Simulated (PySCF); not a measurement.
Ionisation energy of Rn⁶¹⁺ by level of theory

Rn⁶¹⁺ [Ar] 3d7 (4F) → Rn⁶²⁺ [Ar] 3d6 (5D), as a difference of total energies. All numbers are calculated (PySCF 2.14, scalar relativity by spin-free X2C-1e, in an even-tempered Gaussian basis (17 s from 17 bohr⁻², ratio 2.5; 13 p from 22 bohr⁻², ratio 2.5; 7 d from 22 bohr⁻², ratio 2.5; 4 f from 86 bohr⁻², ratio 2.7; 3 g from 130 bohr⁻², ratio 2.7)). Correlated levels: outer shells: [Ne] frozen; virtual orbitals above 40 to 60 times the deepest correlated orbital energy dropped. The calculations carry no spin-orbit coupling.

| method | ionisation energy (eV) |
| --- | --- |
| UHF | 6694.6 |
| LDA | 6692.9 |
| PBE | 6694.6 |
| PBE0 | 6695.1 |
| r2SCAN | 6697.2 |
| M06 | 6692.8 |
| r2SCAN0 | 6697.1 |
| MP2 (outer shells) | 6695.8 |
| SCS-MP2 (outer shells) | 6696.0 |

Spin-orbit coupling is strong in these open shells (close to jj coupling). The scalar numbers leave it out and a first-order estimate fails, so it can dominate the gap to the real levels.

Breit and QED terms and the two-electron picture change are absent.

For comparison: 6646 ± 12 eV (theoretical estimate listed by NIST; NIST Atomic Spectra Database, ionization energies).
